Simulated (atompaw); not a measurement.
# S: PAW (atompaw) pseudisation with PBEsol, scalar-relativistic reference atom.

atompaw 4.2.0.5 was run on this input:

```
S 16
GGA-PBESOL scalarrelativistic loggrid 1500 logderivrange -4 5 226
3 3 0 0 0 0
3 1 3
0 0 0
c
c
v
c
v
2
1.55 1.30 1.50 1.45
y
1.4
n
y
-0.8
n
y
0.2
y
1.7
n
custom rrkj vanderbiltortho besselshape
3 0.5 troulliermartins
1.55
1.55
1.25
1.55
1.30
1.55
PWSCFOUT
UPFDX 0.0125d0 UPFXMIN -7.d0 UPFZMESH 16.d0
END
```

Command:

```bash
atompaw < S.input > S.log
```

Resulting log (summary file):

```
Completed calculations for S (AE)

 Exchange-correlation type: GGA, Perdew-Burke-Ernzerhof modified (PBEsol)

 Radial integration grid is logarithmic
 r0 =   4.9965115E-04 h =   7.9944185E-03   n =      1500 rmax =   8.0000000E+01

 Scalar relativistic calculation

 AEatom converged in  22 iterations
   nz     =  16.00
   delta  =       9.101155883238E-18

 All Electron Orbital energies:
  n  l      occupancy      energy
  1  0      2.0000000E+00 -1.7740474E+02
  2  0      2.0000000E+00 -1.6387757E+01
  3  0      2.0000000E+00 -2.0255062E+00
  2  1      6.0000000E+00 -1.2352840E+01
  3  1      3.0000000E+00 -1.2315352E+00

 Total energy
   Total                    :     -795.94918266936065

 ---
 Completed calculations for S (SC)

 Exchange-correlation type: GGA, Perdew-Burke-Ernzerhof modified (PBEsol)

 Radial integration grid is logarithmic
 r0 =   4.9965115E-04 h =   7.9944185E-03   n =      1500 rmax =   8.0000000E+01

 Scalar relativistic calculation

 SCatom converged in   1 iterations
   nz     =  16.00
   delta  =       9.406633240963E-17

 Valence Electron Orbital energies:
  n  l      occupancy      energy
   3  0      2.0000000E+00 -2.0255062E+00
   3  1      3.0000000E+00 -1.2315352E+00

 Total energy
   Total                    :     -795.94918266790012
   Valence                  :      -63.82055078016847

 PAW parameters:
       lmax =            2
         rc =    1.5534262656264226
        irc =         1007
   rc_shape =    1.3028105960524052
    rc_vloc =    1.5045214282616985
    rc_core =    1.4571557138962390
   Vloc: Norm-conserving Troullier-Martins with l= 3;e=   5.0000E-01
   Projector type: RRKJ pseudization + Vanderbilt ortho.
   Bessel compensation charge shape zeroed at   1.3028E+00

 Number of basis functions     6
 No.   n  nodes  l      Energy         Cp coeff         Occ
  1    3    2    0   -0.2025506E+01  0.1690906E+02  0.2000000E+01
  2  999    3    0    0.1400000E+01  0.6504099E+00  0.0000000E+00
  3    3    1    1   -0.1231535E+01 -0.4584825E+02  0.3000000E+01
  4  999    2    1   -0.8000000E+00 -0.1622127E+02  0.0000000E+00
  5  999    0    2    0.2000000E+00  0.3681184E+03  0.0000000E+00
  6  999    1    2    0.1700000E+01  0.1238729E+03  0.0000000E+00

 Eigenvalues of overlap operator (in the basis of projectors):
    1        5.45711510E-02
    2        8.41482724E-02
    3        5.45059440E-01
    4        4.51577844E+01
    5        2.60507751E+02
    6        3.40386520E+07

 Orbital leakage outside PAW augmentation regions
   orb  is_core?  %out_of_sphere
   1 0    T           0.00
   2 0    T           0.04
   3 0    F          50.82
   2 1    T           0.07
   3 1    F          63.63

 Summary of PAW energies
   Total valence energy     :    -63.82058439588165
   Smooth energy            :     31.37976850559451
   One center               :    -95.20035290147617
   Smooth kinetic           :      6.65519119480883
   Vloc energy              :     -0.26049502096395
   Smooth exch-corr         :     -4.11475402537234
   One-center xc            :    -44.85940072667906

  Detected negative values for pseudo core + nhat
    which may cause trouble
  Please try reducing rc_core and or adjusting compensation charge shape
```

The run took about 0.67 s on one core of a shared server CPU.
